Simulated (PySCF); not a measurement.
Polarisability and C₆ of Cf⁷¹⁺ (californium, charge +71)

[Ar] 3d9, 2D determinant. Computed with PySCF 2.14 in an even-tempered Gaussian basis (17 s from 23 bohr⁻², ratio 2.5; 13 p from 30 bohr⁻², ratio 2.5; 7 d from 30 bohr⁻², ratio 2.5; 4 f from 120 bohr⁻², ratio 2.7; 3 g from 180 bohr⁻², ratio 2.7), with the spin-free X2C one-electron Hamiltonian (Gaussian nucleus). Coupled (time-dependent) response in atomic units; α is the mean over directions.

```json
{"method": "UHF", "mean α (bohr³)": "0.0004072", "α xx, yy, zz": "0.0004474, 0.0004474, 0.0003267", "C₆ (like pair)": "2.179e-05", "S(−4)": "6.103e-08"}
{"method": "PBE0", "mean α (bohr³)": "0.0004089", "α xx, yy, zz": "0.0004494, 0.0004494, 0.0003279", "C₆ (like pair)": "2.186e-05", "S(−4)": "6.347e-08"}
```

S(−4) is the Cauchy moment in α(ω) = α(0) + S(−4) ω² + …

Spin-orbit coupling is absent.

α(iu) at PBE0:

```
u (hartree)  α(iu) (bohr³)
          0      0.0004089
       20.0      0.0003883
       40.0      0.0003543
       80.0      0.0003031
        120      0.0002620
        160      0.0002249
        200      0.0001921
        300      0.0001302
        400      9.110e-05
        600      5.010e-05
       1000      2.125e-05
```

For an ion, C₆ is the dispersion term alone; charge-induced terms of lower order in 1/R come first.

The components differ because the open shell of this determinant is not spherical; for a pure term their mean is the scalar polarisability.

Spin-orbit coupling, absent here, splits the open shell strongly.
